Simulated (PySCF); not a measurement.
Isomers of C7H10SSi. Method used: PBE0-D3(BJ)/def2-SVP geometry optimisation, gas phase (PySCF). One conformer each; no zero-point energy, no entropy. No frequencies were run at this level. Point groups hold within 0.08 Å.

Problem. Order them by energy at this level, lowest first, and give relative energies in kJ/mol.
A. `[SiH3:1][CH2:2][c:3]1[cH:4][cH:5][cH:6][cH:7][c:8]1[SH:9]` with Si1–C2–C3–C4 89°, C7–C8–S9–H 1°
B. `[SiH3:1][S:2][C@H:3]1[C@H:4]2[CH:5]=[CH:6][C@@H:7]1[CH:8]=[CH:9]2` with Si1–S2–C3–C4 156°
C. `[CH3:1][S:2][SiH2:3][c:4]1[cH:5][cH:6][cH:7][cH:8][cH:9]1` with C1–S2–Si3–C4 178°, S2–Si3–C4–C5 1°
D. `[SiH3:1][CH2:2][c:3]1[cH:4][cH:5][cH:6][c:7]([SH:8])[cH:9]1` with Si1–C2–C3–C4 -90°, C6–C7–S8–H 0°

Solution. C (0.0), A (61.6), D (65.0), B (212.7).

As drawn, the lowest has an aromatic ring and an Si–C bond, which the highest lacks; the highest has a C=C bond outside aromatic rings, which the lowest lacks. Neighbours about 10 kJ/mol apart or less ([SiH3]Cc1ccccc1S and [SiH3]Cc1cccc(S)c1) can change places with a better method, another conformer or zero-point energy.

```csv
SMILES,E (Eh),E rel (kJ/mol),dipole (D),point group,"A, B, C (MHz)"
CS[SiH2]c1ccccc1,-959.49342,0.0,0.76,near Cs,"3471, 576.1, 498.6"
[SiH3]Cc1ccccc1S,-959.46995,61.6,1.07,C1,"1519, 988.9, 658.3"
[SiH3]Cc1cccc(S)c1,-959.46868,65.0,1.14,C1,"2047, 643.0, 527.5"
[SiH3]S[C@H]1[C@H]2C=C[C@@H]1C=C2,-959.41240,212.7,1.57,C1,"2539, 815.0, 752.2"
```

Run times: 4 timed runs behind this (PBE0-D3(BJ)/def2-SVP geometry optimisation; inputs of 19 atoms) took 2.1 to 6.5 min of wall time each, on one thread of various Arm Neoverse and Intel Xeon processors (where recorded). Some hosts were shared with other jobs.
